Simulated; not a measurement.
C2H10InP (SMILES P.[CH3][InH][CH3]), singlet, at a GFN2-xTB geometry (such geometries of metal compounds can be far from the true shape) (core potentials on In); PBE/def2-TZVPD.

The input:
Input:
```yaml
crystal:
  periodic: [false, false, false]
  atoms:
    - {symbol: In, position_ang: [-0.27314989, -0.13691865, 0.46356825]}
    - {symbol: H, position_ang: [-1.09124555, -1.50101921, -0.29063242]}
    - {symbol: C, position_ang: [1.59278340, -0.57925151, 1.57985769]}
    - {symbol: H, position_ang: [1.37648979, -0.91990910, 2.59220513]}
    - {symbol: H, position_ang: [2.19055826, 0.33009157, 1.64614148]}
    - {symbol: H, position_ang: [2.17652591, -1.34868346, 1.07491711]}
    - {symbol: C, position_ang: [-1.38349397, 1.78290109, 0.52846251]}
    - {symbol: H, position_ang: [-2.09026299, 1.80313373, 1.35777997]}
    - {symbol: H, position_ang: [-1.93482804, 1.94590928, -0.39739982]}
    - {symbol: H, position_ang: [-0.67409054, 2.59946952, 0.66455667]}
    - {symbol: P, position_ang: [0.68189902, -0.13492863, -2.22369901]}
    - {symbol: H, position_ang: [1.02030677, -1.46297734, -2.40745702]}
    - {symbol: H, position_ang: [1.42157716, 0.31023127, -3.30801222]}
    - {symbol: H, position_ang: [-0.49490840, -0.24520045, -2.94137916]}
basis:
  gaussian:
    orbitals: def2-TZVPD
hamiltonian:
  xc: pbe
```

Question: What does the program print? Leave out banner, timings and long lists.

Answer: 
```
Functional definition: PBE
1564 factors; their error is unknown
mean field evaluation 1: about -16671.2269 eV, gradient 9.4e1 eV
mean field evaluation 2: about -16611.1882 eV, gradient 1.4e2 eV
mean field evaluation 4: about -16691.7797 eV, gradient 1.5e1 eV
mean field evaluation 8: about -16692.3168 eV, gradient 3.0e-1 eV
mean field evaluation 16: about -16692.2708 eV, gradient 1.5e-3 eV
mean field -16692.27077441 eV, -613.4296365322 hartree, gradient 4.5e-5 eV, S^2 0.000000; 0 other end points of the search recorded, 0 dependent functions left out
reference -16692.27084088 eV, -613.4296389747 hartree; 29, 29 occupied and 234, 234 virtual orbitals, 1564 factors
Total energy: -16692.27084088 eV, -613.4296389747 hartree
```
